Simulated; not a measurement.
Reactions of C$_{2}$H$_{6}$ClGeN, SMILES `[CH3][GeH2][C](=N)Cl`.

Computed with an electronic-structure code on PBE0-D4/def2-TZVP structures; ΔE is electronic, products minus reactants. CCSD(T)/CBS is the MP2 limit (def2-TZVPP, def2-QZVPP) plus CCSD(T) − MP2 in def2-TZVPP, frozen cores. This one scheme is used for every species. Triplets are unrestricted, without spin–orbit coupling. For Ge, Se outer-core shells are correlated without core-valence functions, which leaves a few kJ/mol of doubt a bond. Scalar relativity is left out up to krypton. Each species was taken in one conformer, which may not be the lowest.

```tsv
reaction	HF/CBS(def2) (kcal/mol)
`[CH3][GeH2][C](=N)Cl` + H–F → `[CH3][GeH2][C](=N)F` + HCl	-5.3
`[CH3][GeH2][C](=N)Cl` + H₂S → `[CH3][GeH2][SH]` + `N=CCl`	-16.6
`[CH3][GeH2][C](=N)Cl` + `N=C(O)CO` → `COCC(=N)O` + `N=[C](Cl)[GeH3]`	14.1
`[CH3][GeH2][C](=N)Cl` + `C=[Se]` → `[CH3][GeH2][CH]=[Se]` + `N=CCl`	-1.2
`[CH3][GeH2][C](=N)Cl` → `[CH2]` (triplet) + `N=[C](Cl)[GeH3]`	76.4
`[CH3][GeH2][C](=N)Cl` + H₂ → `N=[C](Cl)[GeH3]` + CH₄	-13.1
`[CH3][GeH2][C](=N)Cl` → `C=[CH][GeH]([NH2])[Cl]`	-43.7
`[CH3][GeH2][C](=N)Cl` → `[GeH2]` + `CC(=N)Cl`	27.5
`[CH3][GeH2][C](=N)Cl` + H₂ → `[CH3][GeH2][CH]=N` + HCl	-16.9
`[CH3][GeH2][C](=N)Cl` + `C=N` → `C=[N][GeH2][CH3]` + `N=CCl`	-5.7
```

(1) Give the CCSD(T)/CBS values in the same order. (Estimate.)

Largest T1 diagnostic: 0.015, for `C=[Se]`.

## Answers

(1) The program gave: 1.4, -12.5, 17.3, -0.7, 113.1, -7.1, -38.3, 37.8, -11.1, -1.9 kcal/mol.

Wall-clock times of runs on species here (2 to 13 atoms): PBE0-D4/def2-TZVPP single point (21 runs), 0.05 to 4.3 s each; MP2/def2-QZVPP single point (10 runs), 12 to 41 s each. They ran on 2 to 4 threads of various AMD EPYC, Arm Neoverse and Intel Xeon processors (where recorded). Some hosts were shared, so the times are rough. The program was a development build.
